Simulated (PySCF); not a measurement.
Several molecules and their computed UV-vis stick spectra, shuffled. Theory: TDDFT PBE0/def2-SVPD, vertical, gas phase, core orbitals frozen in the response in PySCF. Geometries: PBE0-D3(BJ)/def2-SVP; one conformer of each isolated species. Triplets are in the Tamm–Dancoff approximation. Relativistic effects are left out although some hold elements past zinc. Ions are computed without counter-ions or solvent.

A. `C[As+](C)(C)C`
B. `COCOC(F)F`
C. `[CH3][Zn]1([CH3])<-[NH2]CCC[NH2]->1`
D. `C#CC[PH+]1C=CCC=C1`
E. `CC(C)(C)CPC`

Lowest singlet levels (six at most, fewer where fewer were computed) with oscillator strengths:

1. 5.97 eV (f 0.033); 6.23 eV (f 0.091); 6.95 eV (f 0.058); 7.04 eV (f 0.046); 7.40 eV (f 0.053); 7.51 eV (f 0.005); T1 5.08 eV
2. 7.93 eV (f 0.009); 8.62 eV (f 0.031); 8.74 eV (f 0.042); 8.79 eV (f 0.023); 9.04 eV (f 0.010); 9.12 eV (f 0.015)
3. 4.89 eV (f 0.024); 5.26 eV (f 0.000); 5.33 eV (f 0.011); 5.56 eV (f 0.002); 5.75 eV (f 0.033); 5.81 eV (f 0.078); T1 4.79 eV
4. 9.77 eV (f 0.211 summed over 3 states); 9.95 eV (f 0.000 summed over 3 states); 10.12 eV (f 0.000 summed over 2 states); 10.26 eV (f 0.000) [of 10 roots; the last level is left out, as the window may have cut its degenerate partner]; T1 9.12 eV
5. 5.47 eV (f 0.001); 5.57 eV (f 0.010); 5.57 eV (f 0.067); 5.66 eV (f 0.018); 6.09 eV (f 0.011); 6.24 eV (f 0.032); T1 4.16 eV

Question: Match each spectrum to its molecule.

Answer: 1 = E, 2 = B, 3 = C, 4 = A, 5 = D.
- A: S1 at 9.77 eV, HOMO-2/HOMO-1/HOMO→LUMO (98%); Löwdin shares by element: HOMO (one of a set within 0.03 eV) carbon 49% or more, arsenic 21% (atoms not listed hold the other 31%); LUMO carbon 44% (atoms not listed hold the other 56%); HOMO -14.57 and LUMO -3.66 eV.
- B: S1 at 7.93 eV, HOMO→LUMO (97%); Löwdin shares by element: HOMO oxygen 59% or more, carbon 13% or more, hydrogen 12% or more (atoms not listed hold the other 16%); LUMO carbon 45%, oxygen 9% or more (atoms not listed hold the other 45%); HOMO -8.62 and LUMO 0.59 eV.
- C: S1 at 4.89 eV, HOMO→LUMO (95%); for S1 the Löwdin share of zinc is 17% in HOMO and 10% in LUMO; HOMO -5.66 and LUMO 0.10 eV.
- D: S1 at 5.47 eV, HOMO→LUMO (73%), HOMO→LUMO+1 (22%); Löwdin shares by element: HOMO carbon 76% or more, phosphorus 4% (atoms not listed hold the other 20%); LUMO carbon 65% or more, phosphorus 11% (atoms not listed hold the other 24%); HOMO -11.77 and LUMO -5.39 eV.
- E: S1 at 5.97 eV, HOMO→LUMO (83%), HOMO→LUMO+1 (15%); Löwdin shares by element: HOMO phosphorus 60%, carbon 21% or more, hydrogen 7% or more; LUMO carbon 20% or more, phosphorus 17%, hydrogen 10% or more (atoms not listed hold the other 53%); HOMO -6.60 and LUMO 0.47 eV.

A slash joins orbitals within 0.01 eV of each other, whose weights are summed (≥ marks a lower bound).

Without π bonds the low states are Rydberg-like; a valence basis with one diffuse set may place them up to an eV too high.

Timing: 5 timed runs behind this (TDDFT PBE0/def2-SVPD; inputs of 13 to 24 atoms) took 32 s to 6.8 min of wall time each (median 1.9 min), on 1 to 2 threads of various Arm Neoverse and Intel Xeon processors (where recorded). Some hosts were shared with other jobs, which can slow a run.
